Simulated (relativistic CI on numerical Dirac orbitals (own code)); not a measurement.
Forbidden transitions in Sg¹³⁺

These numbers are calculated, not measured: Dirac-Coulomb-Breit CI, separate exchange-only KLI orbitals for each configuration, model QED (radiative potential, 1s self-energy scaled to tabulated hydrogen-like ionisation energies), unscaled Slater integrals (own radial code, finite nucleus).

CI space (outside the closed core [Xe] 4f14 5d10 6p6): 5f⁷6s², 5f⁹, 5f⁸6s, 5f⁶6s²7s, 5f⁵6s²7s², 5f⁷7s². Levels of other configurations are missing.

```csv
λ vac (Å),Lower,Upper,Type,A (s⁻¹),log gf
1317.1,5f⁷6s² ⁸S°7/2 [1],5f⁷6s² ⁶P°5/2 [18],M1,5.43e+02,-6.07
1379.1,5f⁷6s² ⁸S°7/2 [1],5f⁷6s² ⁶D°9/2 [15],M1,6.58e+01,-6.73
1585.0,5f⁷6s² ⁸S°7/2 [1],5f⁷6s² ⁴D°7/2 [12],M1,5.17e+02,-5.81
1674.7,5f⁷6s² ⁸S°7/2 [1],5f⁷6s² ⁶I°9/2 [10],M1,1.45e+02,-6.21
1999.1,5f⁷6s² ⁸S°7/2 [2],5f⁷6s² ⁶P°5/2 [18],M1,5.08e+02,-5.74
2081.1,5f⁷6s² ⁸S°7/2 [2],5f⁷6s² ⁶I°7/2 [16],M1,7.32e+01,-6.42
2115.1,5f⁷6s² ⁸S°7/2 [1],5f⁷6s² ⁶I°7/2 [5],M1,1.35e+02,-6.14
2145.4,5f⁷6s² ⁸S°7/2 [2],5f⁷6s² ⁶D°9/2 [15],M1,1.03e+02,-6.15
2207.9,5f⁷6s² ⁸S°7/2 [1],5f⁷6s² ⁴H°9/2 [4],M1,2.38e+02,-5.76
2347.8,5f⁷6s² ⁸S°7/2 [1],5f⁷6s² ⁶P°5/2 [3],M1,1.29e+03,-5.19
2436.4,5f⁷6s² ⁸S°7/2 [2],5f⁷6s² ⁴G°5/2 [13],M1,4.44e+02,-5.63
2688.8,5f⁷6s² ⁸S°7/2 [2],5f⁷6s² ⁴D°7/2 [12],M1,3.95e+02,-5.47
2691.3,5f⁷6s² ⁶P°5/2 [3],5f⁷6s² ⁶D°3/2 [23],M1,8.04e+02,-5.46
2797.9,5f⁷6s² ⁴H°9/2 [4],5f⁷6s² ⁴F°7/2 [24],M1,1.98e+02,-5.73
2962.6,5f⁷6s² ⁶I°7/2 [5],5f⁷6s² ⁴F°7/2 [24],M1,1.90e+02,-5.70
3000.3,5f⁷6s² ⁶P°5/2 [3],5f⁷6s² ⁶P°5/2 [18],M1,3.99e+02,-5.49
3010.7,5f⁷6s² ⁴H°9/2 [4],5f⁷6s² ⁶I°11/2 [22],M1,3.37e+02,-5.26
3059.2,5f⁷6s² ⁶P°5/2 [3],5f⁷6s² ⁴D°3/2 [17],M1,1.88e+02,-5.98
3491.2,5f⁷6s² ⁶I°7/2 [5],5f⁷6s² ⁶P°5/2 [18],M1,6.59e+01,-6.14
3597.6,5f⁷6s² ⁶P°3/2 [7],5f⁷6s² ⁶D°3/2 [23],M1,2.48e+02,-5.71
3674.0,5f⁷6s² ⁴H°9/2 [4],5f⁷6s² ⁶D°9/2 [15],M1,1.87e+02,-5.42
3703.6,5f⁷6s² ⁶I°11/2 [8],5f⁷6s² ⁶I°13/2 [25],M1,1.76e+02,-5.30
3749.1,5f⁷6s² ⁶I°7/2 [5],5f⁷6s² ⁶I°7/2 [16],M1,9.32e+02,-4.80
3771.3,5f⁷6s² ⁶P°3/2 [7],5f⁷6s² ⁶D°1/2 [21],M1,6.26e+02,-5.57
3861.1,5f⁷6s² ⁸S°7/2 [1],5f⁷6s² ⁸S°7/2 [2],M1,5.55e+02,-5.00
3963.4,5f⁷6s² ⁶I°7/2 [5],5f⁷6s² ⁶D°9/2 [15],M1,1.01e+02,-5.62
4025.9,5f⁷6s² ⁶I°17/2 [6],5f⁷6s² ⁶I°17/2 [19],M1,5.04e+02,-4.66
4106.6,5f⁷6s² ⁶P°5/2 [3],5f⁷6s² ⁴G°5/2 [13],M1,3.26e+02,-5.31
4531.4,5f⁷6s² ⁶I°11/2 [8],5f⁷6s² ⁶H°13/2 [20],M1,5.01e+01,-5.67
4677.3,5f⁷6s² ⁸S°7/2 [2],5f⁷6s² ⁶I°7/2 [5],M1,6.25e+02,-4.79
4689.8,5f⁷6s² ⁶I°9/2 [10],5f⁷6s² ⁴F°7/2 [24],M1,5.16e+01,-5.87
4755.0,5f⁷6s² ⁶I°13/2 [9],5f⁷6s² ⁶I°11/2 [22],M1,1.19e+02,-5.31
4836.2,5f⁷6s² ⁶I°15/2 [11],5f⁷6s² ⁶I°13/2 [25],M1,1.08e+02,-5.27
5156.6,5f⁷6s² ⁸S°7/2 [2],5f⁷6s² ⁴H°9/2 [4],M1,1.82e+02,-5.14
5247.2,5f⁷6s² ⁶I°13/2 [9],5f⁷6s² ⁶H°13/2 [20],M1,2.31e+01,-5.88
5320.3,5f⁷6s² ⁶I°9/2 [10],5f⁷6s² ⁶I°11/2 [22],M1,6.06e+01,-5.51
5541.9,5f⁷6s² ⁶I°11/2 [8],5f⁷6s² ⁶D°9/2 [15],M1,6.37e+01,-5.53
5618.3,5f⁷6s² ⁴H°9/2 [4],5f⁷6s² ⁴D°7/2 [12],M1,6.35e+01,-5.62
5990.4,5f⁷6s² ⁸S°7/2 [2],5f⁷6s² ⁶P°5/2 [3],M1,4.90e+01,-5.80
6351.3,5f⁷6s² ⁶I°15/2 [11],5f⁷6s² ⁶H°13/2 [20],M1,3.43e+01,-5.54
6555.4,5f⁷6s² ⁶I°15/2 [11],5f⁷6s² ⁶I°17/2 [19],M1,2.42e+01,-5.55
6935.4,5f⁷6s² ⁴H°9/2 [4],5f⁷6s² ⁶I°9/2 [10],M1,7.49e+01,-5.27
8044.0,5f⁷6s² ⁶I°7/2 [5],5f⁷6s² ⁶I°9/2 [10],M1,4.90e+01,-5.32
10433.1,5f⁷6s² ⁶I°17/2 [6],5f⁷6s² ⁶I°15/2 [11],M1,2.38e+01,-5.21
10901.0,5f⁷6s² ⁴H°9/2 [4],5f⁷6s² ⁶I°11/2 [8],M1,2.67e+01,-5.24
```

Terms are leading LS components. Brackets give the number of a level in order of energy, since labels repeat. The list gives strong lines, with weight on those to low levels, among the lowest 200 of 2202 levels, so that lines to higher ones, which can be the strongest, are missing. Levels whose partners in the same complex of configurations lie outside the list can be far off, and so can their lines. Rates are taken at the computed energies, electric ones in the length gauge.

At this charge energies of transitions that change n are usually good to better than 1 %, and those within a shell (Δn = 0) to a few per cent. Terms inside the open d or f shell come out 10 to 20 % too wide with unscaled integrals. Levels and lines within the n = 5 or 6 shells can be off by up to 10 % or somewhat more, and those that change n by about 2 %, since core polarisation is missing.

Q: From the table, what is the radiative lifetime of 5f⁷6s² ⁶D°9/2?

A: The listed rates from this level add up to about 5.21e+02 s⁻¹, 99 % of its decay; with all channels τ = 1.90e-03 s.

LS names give the leading component of a level, which can be under half, so a name can repeat, a term be missing and a line seem to break the LS rules.

Run time: the run behind this needed 1.5 s of wall time on one thread (processor not recorded).
